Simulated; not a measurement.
One composition, many first guesses: H3Si2, drawn as [SiH][SiH2]. Multiplicity 2 throughout.

Atoms are numbered as in this geometry, which each start damages in one way:

```xyz
5

Si     1.3520    -0.9003     0.0294
Si    -0.5927     0.1328     0.0043
H      2.3341     0.2484    -0.0406
H     -1.3983     1.3779    -0.0205
H     -1.6951    -0.8588     0.0273
```
Charge 0, spin multiplicity 2.

Method: PBE/def2-TZVP, unrestricted as run.

|  | start | first stationary point | final structure | point group | ΔE (kcal/mol) |
|---|---|---|---|---|---|
| A | bond Si1-Si2 stretched by 1.4 A | minimum | same bonds | C1 | 0.0 |
| B | all coordinates scaled by 1.25 | minimum | same bonds | C1 | 0.0 |
| C | bond Si2-H4 stretched by 1.4 A | minimum | same bonds | C1 | 0.0 |
| D | all coordinates scaled by 0.88 | minimum | same bonds | C1 | 0.0 |

ΔE is the electronic energy of the final structure above the lowest one found. Bonds are judged by distance (1.2 times the sum of covalent radii, 1.32 for bridging hydrogen, 1.5 where pieces are held stiffly; atoms across a flat four-ring of two O, N, S or halogen bridges, and doubly bridged s-block atoms, are not joined). An optimiser finds the nearest stationary point, so a lower structure may exist.
